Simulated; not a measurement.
Cost and result up the ladder for mer-CrCl3(py)3 (C₁₅H₁₅Cl₃CrN₃) (37 atoms). The state is a quartet with charge 0. Geometry: PBE-D4/def2-SVP.

```xyz
37

C    -0.883    1.607    1.099
C    -1.474    2.064    2.283
C    -1.693    1.156    3.329
C    -1.295   -0.176    3.153
C    -0.685   -0.551    1.950
C     2.505    1.479    0.433
C     3.435    2.517    0.557
C     3.666    3.357   -0.541
C     2.958    3.120   -1.728
C     2.038    2.068   -1.776
C    -2.252   -1.665   -0.928
C    -3.181   -2.705   -1.049
C    -2.718   -4.002   -1.309
C    -1.338   -4.208   -1.445
C    -0.469   -3.121   -1.304
Cl    1.819   -1.662    0.426
Cl   -1.029    1.114   -1.995
Cl    1.447   -0.966   -2.816
Cr    0.451   -0.307   -0.890
N    -0.488    0.324    0.939
N     1.817    1.267   -0.709
N    -0.924   -1.875   -1.046
H    -0.744    2.256    0.221
H    -1.764    3.121    2.370
H    -2.166    1.483    4.268
H    -1.444   -0.928    3.941
H    -0.295   -1.566    1.778
H     2.315    0.760    1.243
H     3.975    2.650    1.506
H     4.394    4.180   -0.476
H     3.112    3.743   -2.621
H     1.450    1.833   -2.674
H    -2.558   -0.620   -0.771
H    -4.254   -2.487   -0.948
H    -3.424   -4.841   -1.412
H    -0.925   -5.203   -1.663
H     0.622   -3.217   -1.396
```

The program on 4 threads of AMD EPYC 7R13 on a shared host and a share (37 GiB) of an NVIDIA H100 80GB HBM3. Times are rough, and most runs start from the orbitals of an earlier one. PBE0-D4/def2-TZVP serves as the yardstick here, not as an exact answer. Differences are given only for rows in sets of like size (and for xTB, whose basis is part of the method), since another set adds its own error. Binding counts from free atoms at the same level (C triplet, Cl doublet, Cr septet, N quartet, H doublet; other spins of the atoms weren't run), without zero-point energy or a counterpoise term.

HSE06 is defined as in plane-wave codes, on full-range PBE exchange. Single mean-field runs in def2-SVP, def2-TZVP are fitted with def2-universal-jkfit. No other spin state of charge 0 was run.

Run but left out: HF/STO-3G, MP2/def2-SVP (⟨S²⟩ 5.19 to 6.66, where a pure state has 3.75).

| level | functions | wall time | binding energy per atom (eV) | difference from PBE0-D4/def2-TZVP (eV) |
| --- | --- | --- | --- | --- |
| PBE-D4/def2-SVP | 412 | 5.5 s | 5.03 | – |
| PBE0-D4/def2-SVP | 412 | 7 s | 4.90 | – |
| r2SCAN-D4/def2-TZVP | 804 | 10 s | 4.79 | -0.03 |
| PBE0-D4/def2-TZVP | 804 | 11 s | 4.82 | 0.00 |
| HSE06-D4/def2-TZVP | 804 | 11 s | 4.82 | 0.00 |
| PBE-D4/def2-TZVP (with forces) | 804 | 11 s | 4.95 | 0.13 |
